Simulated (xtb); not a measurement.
Br2Zn, triplet, at a GFN2-xTB geometry (such geometries of metal compounds can be far from the true shape) (a higher spin typed on purpose: for a closed-shell molecule this is an excited state).

The xtb input:
```
$ xtb mol.xyz --gfn 2 --uhf 2 --alpb acetone --json

# file mol.xyz
3

Zn    -0.65103938    -0.87546759    -1.10303552
Br     0.14629806     1.61838306    -0.43563739
Br     0.41173569    -0.86798227     1.38109641
```

Problem. What is the computed total energy (GFN2-xTB with ALPB(acetone) (xtb))?

Solution. -8.737962 Ha

Problem. What is the computed partial charges in atom order (GFN2-xTB with ALPB(acetone))?

Solution. Zn1 0.28, Br2 -0.14, Br3 -0.14

Problem. What dipole moment does GFN2-xTB with ALPB(acetone) give?

Solution. 3.98 D
